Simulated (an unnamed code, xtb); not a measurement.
Relative energy of two isomers of C4H8S2Si

Structure X: `C/C=C1/SC[SiH2]S1`, a singlet. Structure Y: `CC#C[Si@H](S)SC`, a singlet. Both are isolated molecules in the gas phase, relaxed with B3LYP/def2-SVP; the shapes shown needn't be the lowest conformers.

X (Å):

```xyz
15

C    -2.0698   -0.6077    3.2608
C    -1.6328   -1.3437    2.0310
C    -1.2212   -0.8031    0.8686
C    -1.0824   -0.9058   -1.8918
S    -0.5576   -1.8535   -0.4163
S    -1.2128    0.9813    0.5965
Si   -0.7107    0.9115   -1.5083
H    -1.3641   -0.7746    4.0946
H    -2.1431    0.4768    3.0949
H    -3.0538   -0.9702    3.6051
H    -1.6320   -2.4385    2.0867
H    -0.4755   -1.2734   -2.7338
H    -2.1461   -1.0782   -2.1221
H    -1.5683    1.8738   -2.2565
H     0.7202    1.2315   -1.7716
```

Y (Å):

```yaml
atoms:
  - { symbol: C, position_ang: [-2.5586, -2.2145, 2.9445] }
  - { symbol: C, position_ang: [-1.9373, -1.1621, 2.1528] }
  - { symbol: C, position_ang: [-1.4158, -0.2759, 1.4957] }
  - { symbol: C, position_ang: [-0.5021, -0.7537, -2.0173] }
  - { symbol: S, position_ang: [-2.2823, 2.1813, -0.2933] }
  - { symbol: S, position_ang: [0.6723, 0.2619, -1.0303] }
  - { symbol: Si, position_ang: [-0.6243, 1.0339, 0.5019] }
  - { symbol: H, position_ang: [-2.0000, -2.3884, 3.8789] }
  - { symbol: H, position_ang: [-3.5940, -1.9486, 3.2140] }
  - { symbol: H, position_ang: [-2.5882, -3.1655, 2.3875] }
  - { symbol: H, position_ang: [0.2792, 1.8687, 1.3361] }
  - { symbol: H, position_ang: [-1.4920, 3.0434, -0.9769] }
  - { symbol: H, position_ang: [-0.8376, -1.6306, -1.4460] }
  - { symbol: H, position_ang: [0.0458, -1.0881, -2.9086] }
  - { symbol: H, position_ang: [-1.3699, -0.1539, -2.3255] }
```

Which of the two would you expect CCSD(T)/def2-SVP + ΔMP2/def2-TZVPP electronic energies to favour?

Not settled: CCSD(T)/def2-SVP + ΔMP2/def2-TZVPP gives E(Y) − E(X) = −2.2 kcal/mol, but this leans on the basis-set step: CCSD(T) alone gives −0.9 kcal/mol.

Level by level:

```
                             level        geometry  E(Y) − E(X) (kcal/mol)  departure from the last row (kcal/mol)  job, with rough time for the two
                          GFN2-xTB        GFN2-xTB                     +11.5                                   +13.7                      optimisation
                         HF/STO-3G        GFN2-xTB                     +24.3                                   +26.5              single point, 0.52 s
                r2SCAN-D4/def2-SVP        GFN2-xTB                      +2.1                                    +4.4               single point, 5.2 s
                    B3LYP/def2-SVP  B3LYP/def2-SVP                      −2.5                                    −0.3                optimisation, 64 s
                       HF/def2-SVP  B3LYP/def2-SVP                     −11.0                                    −8.8           part of the CCSD(T) run
                      MP2/def2-SVP  B3LYP/def2-SVP                      −1.9                                    +0.4           part of the CCSD(T) run
                  CCSD(T)/def2-SVP  B3LYP/def2-SVP                      −0.9                                    +1.3                      single point
CCSD(T)/def2-SVP + ΔMP2/def2-TZVPP  B3LYP/def2-SVP                      −2.2                                                        single point, 91 s
```

As drawn, Y has 1 C≡C, 1 S–Si, 1 S–H in place of 1 C=C, 2 C–S, 1 Si–H. Structure X has a 5-membered ring, Y no ring.

GFN2-xTB, HF/STO-3G, r2SCAN-D4/def2-SVP put the two in the other order. The largest departure from CCSD(T)/def2-SVP + ΔMP2/def2-TZVPP is that of HF/STO-3G, 26.5 kcal/mol. A small imaginary or near-zero mode remains, so no thermal terms are given. The last row adds to CCSD(T) the change of the MP2 difference between the two basis sets, here −1.3 kcal/mol.

The correlated steps freeze 19 core orbitals. Run with the unnamed code, xtb 6.7.1; the last row on 4 threads of Arm Neoverse V1 on a shared host.
